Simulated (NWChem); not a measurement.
System: C4H12NSi, doublet; SMILES C[N][Si](C)(C)C

Output (shortened):

```
             Northwest Computational Chemistry Package (NWChem) 7.3.0
             --------------------------------------------------------

 C1  symmetry detected

                             Geometry "geometry" -> ""
                             -------------------------

 Output coordinates in angstroms (scale by  1.889725989 to convert to a.u.)

  No.       Tag          Charge          X              Y              Z
 ---- ---------------- ---------- -------------- -------------- --------------
    1 C                    6.0000    -0.09166308    -2.46027115     0.00112444
    2 N                    7.0000    -0.76337178    -1.21625533     0.00818870
    3 Si                  14.0000    -0.00899699     0.37731184     0.00005172
    4 C                    6.0000     1.87682168     0.32567007    -0.01834257
    5 C                    6.0000    -0.62071028     1.25267325     1.54729389
    6 C                    6.0000    -0.65151750     1.25167301    -1.53530614
    7 H                    1.0000     1.01789321    -2.44455944    -0.00577852
    8 H                    1.0000    -0.42858859    -3.05801231    -0.87069585
    9 H                    1.0000    -0.41843125    -3.06350509     0.87292426
   10 H                    1.0000     2.29156388     1.34679460    -0.02197152
   11 H                    1.0000     2.26183234    -0.19039111    -0.91264092
   12 H                    1.0000     2.27910874    -0.19089929     0.86797505
   13 H                    1.0000    -0.25874984     0.75492560     2.46045498
   14 H                    1.0000    -0.26997217     2.29707671     1.56879406
   15 H                    1.0000    -1.72096057     1.25660951     1.57652853
   16 H                    1.0000    -0.30896009     0.75265899    -2.45525161
   17 H                    1.0000    -1.75215114     1.25645592    -1.54174399
   18 H                    1.0000    -0.30060914     2.29579648    -1.56525722

 Effective nuclear repulsion energy (a.u.)     310.9372091599

  pbe96 is a nonlocal functional; adding pw91lda local functional.

                                 NWChem DFT Module
                                 -----------------

 Summary of "ao basis" -> "ao basis" (spherical)
 ------------------------------------------------------------------------------
       Tag                 Description            Shells   Functions and Types
 ---------------- ------------------------------  ------  ---------------------
 C                          cc-pvdz                  6       14   3s2p1d
 N                          cc-pvdz                  6       14   3s2p1d
 Si                         cc-pvdz                  8       18   4s3p1d
 H                          cc-pvdz                  3        5   2s1p

            General Information
            -------------------
          SCF calculation type: DFT
          Wavefunction type:  spin polarized.
          No. of atoms     :    18
          No. of electrons :    57
           Alpha electrons :    29
            Beta electrons :    28
          Charge           :     0
          Spin multiplicity:     2
          Use of symmetry is: off; symmetry adaption is: off
          Maximum number of iterations: 150
          AO basis - number of functions:   148
                     number of shells:    74
          Convergence on energy requested:  1.00D-06
          Convergence on density requested:  1.00D-05
          Convergence on gradient requested:  5.00D-04

              XC Information
              --------------
          PerdewBurkeErnzerhof Exchange Functional  1.000
            Perdew 1991 LDA Correlation Functional  1.000 local
           PerdewBurkeErnz. Correlation Functional  1.000 non-local

             Grid Information
             ----------------
          Grid used for XC integration:  medium
          Radial quadrature: Mura-Knowles
          Angular quadrature: Lebedev.
          Tag              B.-S. Rad. Rad. Pts. Rad. Cut. Ang. Pts.
          ---              ---------- --------- --------- ---------
          C                   0.70       49          12.0       434
          N                   0.65       49          11.0       434
          Si                  1.10       88          10.0       590
          H                   0.35       45          13.0       434
          Grid pruning is: on
          Number of quadrature shells:   873
          Spatial weights used:  Erf1

      Superposition of Atomic Density Guess
      -------------------------------------

 Sum of atomic energies:        -499.79122352

      Non-variational initial energy
      ------------------------------

 Total energy =    -503.275114
 1-e energy   =   -1299.789752
 2-e energy   =     485.577429
 HOMO         =      -0.237908
 LUMO         =       0.071504

     ---------------------------------------------
      Total Density - Mulliken Population Analysis
     ---------------------------------------------

    Atom       Charge   Shell Charges
 -----------   ------   -------------------------------------------------------
    1 C    6     6.02   2.00  0.71  0.41  1.91  0.91  0.07
    2 N    7     7.64   2.00  0.84  0.87  2.30  1.62  0.02
    3 Si  14    13.24   2.00  2.01  0.77  0.21  6.01  1.22  0.63  0.40
    4 C    6     6.54   2.00  0.73  0.51  2.10  1.18  0.02
    5 C    6     6.49   2.00  0.73  0.50  2.08  1.16  0.02
    6 C    6     6.49   2.00  0.73  0.50  2.08  1.16  0.02
    7 H    1     0.94   0.69  0.22  0.03
    8 H    1     0.88   0.65  0.20  0.03
    9 H    1     0.88   0.65  0.20  0.03
   10 H    1     0.88   0.66  0.19  0.03
   11 H    1     0.88   0.66  0.19  0.03
   12 H    1     0.88   0.66  0.19  0.03
   13 H    1     0.88   0.66  0.18  0.03
   14 H    1     0.87   0.66  0.19  0.03
   15 H    1     0.88   0.66  0.18  0.03
   16 H    1     0.88   0.66  0.18  0.03
   17 H    1     0.88   0.66  0.18  0.03
   18 H    1     0.87   0.66  0.19  0.03

[...]
```

Level: PBE/cc-pVDZ, spin-unrestricted. Coordinates come from a PBE0/def2-SVP, spin-unrestricted optimisation. Not confirmed as a minimum by frequencies. No stability test was run on the SCF state.

Write an input that gives this output.

One answer among several that fit: the input that was run:
```
start job
memory heap 200 mb stack 900 mb global 1100 mb
geometry units angstroms noautoz
  C      0.052441    -2.444192     0.001694
  N     -0.703950    -1.249751     0.000605
  Si    -0.061848     0.392293    -0.000017
  C      1.823100     0.471549     0.002590
  C     -0.749974     1.222783     1.539846
  C     -0.746320     1.220338    -1.542905
  H      1.158245    -2.351576     0.007122
  H     -0.232499    -3.063663    -0.873491
  H     -0.241396    -3.068828     0.870137
  H      2.166052     1.518976     0.003013
  H      2.252900    -0.016372    -0.887088
  H      2.250347    -0.016079     0.893610
  H     -0.364558     0.751129     2.457249
  H     -0.472762     2.288989     1.564672
  H     -1.848106     1.150408     1.556841
  H     -0.359765     0.746485    -2.458710
  H     -1.844496     1.148789    -1.561585
  H     -0.468346     2.286288    -1.569525
end
basis spherical
  * library cc-pvdz
end
dft
  odft
  mult 2
  xc xpbe96 cpbe96
  iterations 150
  mulliken
end
task dft energy
```
